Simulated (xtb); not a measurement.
Here is a job for xtb.
```
$ xtb mol.xyz --gfn 2 --chrg -1 --json

# file mol.xyz
6

C      0.00179213    -0.00082963     0.34805219
C      0.00811735    -0.00375776     1.57647903
C     -0.00588691     0.00272522    -1.14330257
H      0.03963094     1.02847941    -1.56026013
H      0.85557099    -0.54993143    -1.56822380
H     -0.91933737    -0.46737496    -1.55888795
```

Question: What does this run give for the partial charges in atom order, HOMO-LUMO gap, total energy?

Answer: 
* **partial charges in atom order**: C1 -0.22, C2 -0.51, C3 -0.03, H4 -0.08, H5 -0.08, H6 -0.08
* **HOMO-LUMO gap**: 6.29 eV
* **total energy**: -216.8919 eV
